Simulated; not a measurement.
Species: Fr84+. Configuration: [He] 2s1. Method: scalar-relativistic Kohn-Sham, PBE, spin-unpolarised, spherical densities, point nucleus; without spin polarisation the odd electron is poorly described; computed with a radial shooting solver on a logarithmic mesh with Libxc functionals.

Unscreened Slater integrals over Kohn-Sham orbitals (hartree).

integral    value
F0(2s,2s)  15.164
F0(2s,1s)  21.625
G0(2s,1s)  2.3678
F0(1s,1s)  64.995

The calculation behind this needed 0.03 s of wall time on one thread (processor not recorded).
